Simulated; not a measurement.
`O[SiH2]C(O)(F)F`. Charge 0, multiplicity 1.

```xyz
10

O    -1.343    1.121   -1.122
Si   -0.846    0.637    0.361
C     0.693   -0.511    0.201
O     0.410   -1.678   -0.414
F     1.687    0.150   -0.491
F     1.244   -0.748    1.433
H    -0.718    1.591   -1.676
H    -1.954   -0.120    0.975
H    -0.392    1.762    1.216
H     1.220   -2.203   -0.483
```

(1) List the harmonic frequencies (cm⁻¹, unscaled) at PBE0-D4/def2-TZVP. (Best estimate.)

(2) Is this a minimum?

(3) Give the ideal-gas thermochemistry at 298.15 K and 1 bar (rigid rotor, harmonic oscillator; point group C1, symmetry number 1).

(4) Rotational constants (cm⁻¹)?

Results:

(1) The program gave: 53, 123, 203, 238, 287, 340, 414, 504, 560, 617, 713, 720, 834, 885, 919, 958, 1023, 1058, 1206, 1408, 2239, 2283, 3769, 3920.

(2) Yes, all 24 modes are real.

(3) Zero-point energy 151.2 kJ/mol; H(298) − E = 173.6 kJ/mol; entropy 358.8 J/(mol·K), of which translation 167.9, rotation 114.5, vibration 76.4; G(298) − E = 66.6 kJ/mol. Modes under 100 cm⁻¹ are hindered rotations or soft bends, so the harmonic entropy is rough.

(4) 0.1495, 0.06633, 0.06229.

Wall times of runs on this molecule (10 atoms): PBE0-D4/def2-TZVP relaxation, 37 s; PBE0-D4/def2-TZVP vibrational analysis, 2.2 min. They ran on 4 threads of Arm Neoverse V2. The hosts were shared, so the times are rough. The program was a development build.
